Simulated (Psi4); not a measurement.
# MP2, SCS-MP2 and SOS-MP2 from spin components

System: C2H4N, charge -1, singlet, geometry from GFN2-xTB (a gas-phase anion, which may not be bound at this level). Level: MP2/def2-SVP in Psi4. Sums are taken with unrounded values, so a last digit can differ.

Psi4 was given this input:
```
memory 2 GB

molecule {
-1 1
C     0.00053708   -0.29763305    0.73739135
N     0.02207973    0.89812000   -0.00210434
C    -0.01524667   -0.30069722   -0.73598944
H    -0.91663414   -0.64909318    1.27941084
H    -0.94380325   -0.65436763   -1.25676992
H     0.91065294   -0.69406156    1.25992935
H     0.88348383   -0.69933602   -1.27625141
}

set {
  basis def2-svp
  freeze_core true
}

energy('mp2')
print_variables()
```

It gave an SCF energy of -132.275648 Eh, a same-spin correlation energy of -0.113024 Eh and an opposite-spin one of -0.341534 Eh.

Problem. Work out the MP2, SCS-MP2 (6/5 and 1/3) and SOS-MP2 (1.3 and 0) correlation and total energies.

Solution. MP2: -0.341534 + (-0.113024) = -0.454558 Eh, total -132.730206 Eh, as the program printed. SCS-MP2: 1.2 × (-0.341534) + (-0.113024)/3 = -0.447515 Eh, total -132.723163 Eh. SOS-MP2: 1.3 × (-0.341534) = -0.443994 Eh, total -132.719642 Eh. Opposite spins carry 75 % of the MP2 correlation; same-spin pairs are already kept apart by exchange.
